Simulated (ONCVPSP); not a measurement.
Es (Z = 99): one change to an ONCV potential, before and after

```json
{
  "Element": "einsteinium (Es)",
  "Generator": "ONCVPSP 4.0.1",
  "Type": "optimised norm-conserving Vanderbilt (ONCV)",
  "Functional": "PBEsol",
  "Relativity": "scalar-relativistic",
  "Frozen core": "[Xe] 4f14 5d10",
  "Valence charge": "21",
  "Reference configuration": "5f10 6s2 6p6 6d1 7s2",
  "Partial waves": "6s+7s: rc 2.00 bohr, ncon 4, nbas 7, qcut 5.9 1/bohr, 3 projectors, debl 2.1 Ha; 6p: rc 2.40 bohr, ncon 4, nbas 8, qcut 4.9 1/bohr, 2 projectors, debl 0.6 Ha; 6d: rc 3.05 bohr, ncon 4, nbas 9, qcut 6.2 1/bohr, 3 projectors, debl 3.1 Ha; 5f: rc 0.90 bohr, ncon 3, nbas 7, qcut 11.5 1/bohr, 2 projectors, debl 0.5 Ha",
  "Local potential": "polynomial inside 0.60 bohr (lpopt 5, dvloc0 1 Ha)",
  "Core correction": "Teter function, parameters optimised by the program"
}
```

In the p channel the program set the typed energies aside and used -1.018, 0.250 Ha.

Change: s: qcut 7.8; p: qcut 6.4; d: qcut 8.2; f: qcut 15.1.

Cutoffs: the cutoffs (Ha) at which the residual kinetic energy of the hardest occupied pseudo-wave falls to 1 and 0.1 mHa per electron; they do not see the model core or the augmentation charge, which bear on the density cutoff. Errors are all-electron minus pseudo energies relative to the spin-unpolarised reference configuration.

What does the change do?

The potential gets softer (225 Ha and 359 Ha → 91 Ha and 105 Ha); the bound ghosts move from d, f, p, s to d, p, s; the lowest positive-energy flag moves from s at 6.2 eV to p at 57.6 eV; of the 4 tests that both files solve, the error grows in 0 and shrinks in 4 by more than 15 % and 0.3 meV (median size 48.4 → 23.0 meV).

| quantity | base | changed |
| --- | --- | --- |
| cutoff, loose | 225 Ha | 91 Ha |
| cutoff, tight | 359 Ha | 105 Ha |
| loose cutoff by channel | s 13 Ha, p 6.3 Ha, d 6.8 Ha, f 225 Ha | s 19 Ha, p 10 Ha, d 17 Ha, f 91 Ha |
| bound ghosts | s, p, d, f | s, p, d |
| GHOST(+) flags under 300 eV | s at 6.2 eV, p at 47.2 eV | p at 57.6 eV, d at 246.9 eV |
| error for 5f11 6s2 6p6 6d0 7s2, meV [ΔE -5.67 eV] | -47 | -20 |
| error for 5f11 6s2 6p6 6d0 7s1, meV [ΔE 1.01 eV] | -49 | -24 |
| error for 5f11 6s2 6p6 6d0 7s0, meV [ΔE 13.40 eV] | -54 | -33 |
| error for 5f11 6s2 6p6 6d0 7s1.5, meV [ΔE -3.01 eV] | -48 | -22 |
| s: phases at 2.03 bohr within 0.05 rad from the reference energy up to (Ha; the scan ends near 5) | to the end of the scan | to the end of the scan |
| p: phases at 2.44 bohr within 0.05 rad from the reference energy up to (Ha; the scan ends near 5) | 1.4 | 2.1 |
| d: phases at 3.10 bohr within 0.05 rad from the reference energy up to (Ha; the scan ends near 5) | to the end of the scan | to the end of the scan |
| f: phases at 0.92 bohr within 0.05 rad from the reference energy up to (Ha; the scan ends near 5) | to the end of the scan | to the end of the scan |
| rms error of d²Exc/dni dnj with the model core, mHa | 0.75 | 0.55 |

 A true bound ghost makes a file unfit for plane-wave use even where its test errors are small: the radial tests pick states by their node count and pass the ghost by.

Run times: of two timed runs behind this, the shorter needed 14 s of wall time and the longer 15 s, on one thread (processor not recorded).
